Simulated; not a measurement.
The numbers below are computed, except where a source is named.
At4+, configuration [Hg] 6p1.

Level of theory: non-relativistic Kohn-Sham, LDA (Slater exchange, Perdew-Wang correlation), spin-unpolarised, spherical densities, point nucleus; relativity is left out, which matters for an element this heavy (a radial shooting solver on a logarithmic mesh with Libxc functionals).

Energy parts (eV):
part                       energy
total                  -578461.46
kinetic                 578286.06
electron-nucleus      -1372142.88
Hartree                 225558.98
exchange-correlation    -10163.63

Orbitals (lengths in bohr, moments of r in powers of bohr; r(max) is where P^2 peaks):
orbital  occ.  eigenvalue (eV)       <r^4>      <r>   <1/r>   r(max)
1s          2        -85142.67   4.521e-07  0.01781   84.40  0.01182
2s          2        -14513.32  0.00007176  0.07477   19.94  0.06412
2p          6        -14002.48  0.00004467  0.06311   19.99  0.04965
3s          2        -3552.935    0.002377   0.1875   7.784   0.1743
3p          6        -3306.939    0.002080   0.1782   7.746   0.1636
3d         10        -2846.130    0.001355   0.1550   7.689   0.1279
4s          2        -852.7498     0.04958   0.4070   3.458   0.3847
4p          6        -743.0530     0.05217   0.4084   3.378   0.3824
4d         10        -539.4224     0.05778   0.4095   3.212   0.3718
4f         14        -260.9958     0.07291   0.4095   2.929   0.3228
5s          2        -189.5765       1.060   0.8790   1.526   0.8196
5p          6        -150.6966       1.384   0.9318   1.427   0.8553
5d         10         -85.5310       2.929    1.096   1.194   0.9578
6s          2         -51.9521       27.53    1.997  0.6400    1.843
6p          1         -41.6828       43.12    2.228  0.5705    2.042
5f          0         -24.8434       48.72    2.091  0.6145    1.628
7s          0         -22.6796       377.7    3.878  0.3334    3.789

The highest occupied level is 6p at -41.683 eV. Summed over all electrons, <r^2> = 42.49 bohr^2, which gives a Langevin (diamagnetic) susceptibility term of -33.7 x 10^-6 cm^3/mol. For comparison, the ionisation energy in NIST's Atomic Spectra Database is 50.390 eV (semi-empirical). In exact Kohn-Sham theory the highest level is minus the ionisation energy, but local and semilocal functionals leave it too shallow, through self-interaction and a potential that decays too fast; potentials with the right tail come closer.

Beside tabulated values, note that spin-unpolarised runs miss the spin-polarisation part of the exchange energy of open shells.

Time and hardware: the calculation behind this took 0.14 s of wall time on one thread (processor not recorded).
